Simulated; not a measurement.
Neutral einsteinium, configuration [Rn] 5f11 7s2 (the NIST ground configuration). Calculated with a radial shooting solver on a logarithmic mesh with Libxc functionals: scalar-relativistic Kohn-Sham, LB94 model potential, spin-polarised, spherical densities, finite nucleus; open shells are filled with parallel spins first (spin-orbit coupling, left out, can overturn this in heavy ions); Fermi nuclear charge, rms radius 5.85 fm (estimated from 0.836 A^(1/3) + 0.57 fm).

Unscreened Slater integrals over Kohn-Sham orbitals (cm^-1). They are taken over the spin-up orbitals.

integral,value
"F0(7s,7s)",55659
"F0(7s,5f)",71115
"G3(7s,5f)",3956.6
"F0(7s,6p)",68839
"G1(7s,6p)",7226.0
"F0(5f,5f)",176840
"F2(5f,5f)",86537
"F4(5f,5f)",56156
"F6(5f,5f)",41119
"F0(5f,6p)",138640
"F2(5f,6p)",60073
"G2(5f,6p)",39375
"G4(5f,6p)",28857
"F0(6p,6p)",122300
"F2(6p,6p)",66511

Derived for the open shells (J is the average intra-shell exchange parameter used in DFT+U). 5f: F4/F2 = 0.649, F6/F2 = 0.475, J = (286 F2 + 195 F4 + 250 F6)/6435 = 7145 cm^-1.

Time and hardware: the run behind this took 2.5 s (wall time) on one thread (processor not recorded).
